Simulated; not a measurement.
Results of a calculation; reference values are marked as such.
Er2+, configuration [Xe] 4f12 (the NIST ground configuration).

Level of theory: scalar-relativistic Kohn-Sham, BLYP, spin-polarised, spherical densities, finite nucleus; open shells are filled with parallel spins first (spin-orbit coupling, left out, can overturn this in heavy ions); Fermi nuclear charge, rms radius 5.2516 fm (a radial shooting solver on a logarithmic mesh with Libxc functionals).

Energy parts (hartree):
| part | energy |
|---|---|
| total | -13085.2485 |
| kinetic | 14184.2650 |
| electron-nucleus | -32076.0708 |
| Hartree | 5084.7438 |
| exchange-correlation | -278.1865 |

Orbitals (lengths in bohr, moments of r in powers of bohr):
| orbital | occ. | eigenvalue (hartree) | <r> |
|---|---|---|---|
| 1s up | 1 | -2108.779 | 0.02037 |
| 1s down | 1 | -2108.779 | 0.02037 |
| 2s up | 1 | -354.7187 | 0.08647 |
| 2s down | 1 | -354.7179 | 0.08647 |
| 2p up | 3 | -313.8523 | 0.07671 |
| 2p down | 3 | -313.8517 | 0.07671 |
| 3s up | 1 | -79.88608 | 0.2254 |
| 3s down | 1 | -79.85511 | 0.2253 |
| 3p up | 3 | -67.45167 | 0.2245 |
| 3p down | 3 | -67.42076 | 0.2245 |
| 3d up | 5 | -51.86893 | 0.2038 |
| 3d down | 5 | -51.84527 | 0.2037 |
| 4s up | 1 | -16.19578 | 0.5082 |
| 4s down | 1 | -16.12928 | 0.5082 |
| 4p up | 3 | -12.10549 | 0.5391 |
| 4p down | 3 | -12.04015 | 0.5392 |
| 4d up | 5 | -6.62453 | 0.5837 |
| 4d down | 5 | -6.56067 | 0.5841 |
| 5s up | 1 | -2.44648 | 1.249 |
| 5s down | 1 | -2.41618 | 1.255 |
| 5p up | 3 | -1.50363 | 1.484 |
| 5p down | 3 | -1.48206 | 1.493 |
| 4f up | 7 | -0.66224 | 0.8140 |
| 4f down | 5 | -0.60724 | 0.8316 |

The highest occupied level is 4f down at -16.524 eV. The spin density at the nucleus is 0.435 e/bohr^3 (1s 0.003, 2s -0.442, 3s -6.142, 4s 1.520, 5s 5.497). For comparison, the ionisation energy in NIST's Atomic Spectra Database is 22.70 eV (semi-empirical). In exact Kohn-Sham theory the highest level is minus the ionisation energy, but local and semilocal functionals leave it too shallow, through self-interaction and a potential that decays too fast; potentials with the right tail come closer.

The run behind this needed 0.34 s of wall time on one thread (processor not recorded).
